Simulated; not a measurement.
Question: Og, 118 electrons, occupied as [Rn] 5f14 6d10 7s2 7p5 7d1 (a chosen configuration; the ground configuration is not known). Method: Dirac Kohn-Sham, AM05, spin-unpolarised, spherical densities, finite nucleus; open shells fill j = l - 1/2 first; Fermi nuclear charge, rms radius 6.14 fm (estimated from 0.836 A^(1/3) + 0.57 fm); computed with a radial shooting solver on a logarithmic mesh with Libxc functionals.

Spin-orbit splittings of the eigenvalues, e(l+1/2) - e(l-1/2), with zeta = 2 splitting/(2l+1) and mean radii in bohr:

shell  occ.  splitting (eV)  zeta (eV)  <r> j=l-1/2  <r> j=l+1/2
2p        6           14760       9837      0.02739      0.04196
3p        6            3601       2401      0.08870       0.1147
3d       10           569.5      227.8      0.09741       0.1042
4p        6            1045      696.6       0.2025       0.2493
4d       10           157.7      63.09       0.2401       0.2519
4f       14               ?          ?       0.2307       0.2362
5p        6           312.1      208.1       0.4110       0.4999
5d       10           42.21      16.88       0.5221       0.5469
5f       14           9.809      2.802       0.6062       0.6203
6p        6           74.66      49.77       0.8447        1.055
6d       10           7.010      2.804        1.260        1.341
7p        5           9.813      6.542        2.055        2.818
7d        1          0.1014    0.04055        7.476        8.429

Estimate the 4f splitting.

Answer: 47.22 eV (zeta = 13.49 eV).

Cost: the calculation behind this took 0.31 s (wall time) on one thread (processor not recorded).
